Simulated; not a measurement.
Geometry (Å), basis def2-TZVPD:
```xyz
5

Zn     0.00262     0.30953     0.06880
O      1.25801    -0.35889    -1.22221
H      1.76755     0.40701    -1.50772
O     -1.26800    -0.82251     0.95961
H     -1.76615    -0.24156     1.54449
```

Output of a run of the program:

```
WARN dft: RAYON_NUM_THREADS=1 ignored (pool sized by the plan → 1); use --threads N
Functional definition: wB97X-V
integrals: 0.09 GiB planned
992 factors; their error is unknown
integrals: 0.12 GiB planned
257 factors; integrals over basis functions are off by at most 2.3e-5 eV
mean field: 1.14 GiB planned
mean field evaluation 1: about -52541.2631 eV, gradient 2.4e1 eV
mean field evaluation 2: about -52540.4950 eV, gradient 3.8e1 eV
mean field evaluation 4: about -52543.3632 eV, gradient 2.0e0 eV
mean field evaluation 8: about -52543.4820 eV, gradient 2.2e-1 eV
mean field evaluation 16: about -52543.4824 eV, gradient 5.3e-4 eV
mean field -52543.48235123 eV, -1930.9373611561 hartree, gradient 5.7e-5 eV, S^2 0.753027; 0 other end points of the search recorded, 0 dependent functions left out
the calculation of the forces begins
reference -52543.48235318 eV, -1930.9373612278 hartree; 25, 24 occupied and 124, 125 virtual orbitals, 992 factors
Total energy: -52543.48235318 eV, -1930.9373612278 hartree
Atom 0 at     0.002615     0.309527     0.068800 Å, force    -0.002504    -0.296312    -0.065863 eV/Å
Atom 1 at     1.258014    -0.358894    -1.222207 Å, force    -0.145498     0.214946     0.181235 eV/Å
Atom 2 at     1.767552     0.407008    -1.507716 Å, force    -0.010967    -0.095737    -0.012077 eV/Å
Atom 3 at    -1.267996    -0.822514     0.959610 Å, force     0.149588     0.269105    -0.073643 eV/Å
Atom 4 at    -1.766154    -0.241563     1.544490 Å, force     0.009381    -0.092002    -0.029652 eV/Å
Dipole moment:     0.002405     0.284618     0.063263 e Å
```

### Question
Write an input that produces this run.

### Answer
One answer among several that fit: 
Input:
```yaml
crystal:
  periodic: [false, false, false]
  atoms:
    - {symbol: Zn, position_ang: [0.00261532, 0.30952722, 0.06880012]}
    - {symbol: O, position_ang: [1.25801366, -0.35889392, -1.22220738]}
    - {symbol: H, position_ang: [1.76755228, 0.40700812, -1.50771618]}
    - {symbol: O, position_ang: [-1.26799587, -0.82251379, 0.95961016]}
    - {symbol: H, position_ang: [-1.76615436, -0.24156291, 1.54449049]}
basis:
  gaussian:
    orbitals: def2-TZVPD
hamiltonian:
  xc: {name: wB97X-V}
total_charge: -1
magnetization: {spin_polarized: true, initial_magnetization: 1}
output: {forces: true}
```
